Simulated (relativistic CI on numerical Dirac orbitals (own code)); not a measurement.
## Magnetism of Pa3+, 5f2, in a crystal field

Calculated by Dirac-Coulomb-Breit CI, orbitals from a KLI potential per configuration, model QED, valence Slater integrals scaled by 0.8, one configuration in a parametric crystal field (own radial code).

Field parameters in Wybourne normalisation. The field is a parameter set, without covalency.

S is read from ⟨S²⟩ = S(S + 1).

Powder χT (cm³ K mol⁻¹) by Van Vleck's formula, with temperature-independent terms:

```tsv
Field	2 K	5 K	10 K	20 K	50 K	100 K	200 K	300 K
D3d, B20 = 4530, B40 = -3400, B43 = 3790, B60 = -200, B63 = -890, B66 = -330 cm⁻¹	1.14	1.16	1.18	1.22	1.28	1.32	1.39	1.44
D3h, B20 = 2820, B40 = -1130, B60 = -1900, B66 = 1470 cm⁻¹	1.2	1.21	1.21	1.23	1.28	1.35	1.44	1.5
D3h, B20 = 1980, B40 = -740, B60 = -850, B66 = 1670 cm⁻¹	1.14	1.15	1.16	1.19	1.27	1.36	1.46	1.52
D4h, B20 = 3560, B40 = 2220, B44 = 3120, B60 = 210, B64 = -2110 cm⁻¹	0.02	0.0499	0.0998	0.2	0.492	0.846	1.14	1.26
D4h, B20 = 3770, B40 = 1080, B44 = 1610, B60 = -1190, B64 = 1500 cm⁻¹	0.198	0.488	0.839	1.1	1.23	1.27	1.33	1.38
D4h, B20 = 3430, B40 = 5000, B44 = -3580, B60 = 1930, B64 = -520 cm⁻¹	0.0242	0.0605	0.121	0.242	0.586	0.944	1.19	1.28
```

For D4h, B20 = 3560, B40 = 2220, B44 = 3120, B60 = 210, B64 = -2110 cm⁻¹: what effective moment follows at 300 K?

μ_eff = √(8χT) = 3.18 μB. The LS value g√(J(J + 1)) of the free ion's ³H4 level is 3.58 μB. The ground level is a non-magnetic singlet, so χT starts at zero and rises through temperature-independent paramagnetism and the filling of excited levels.
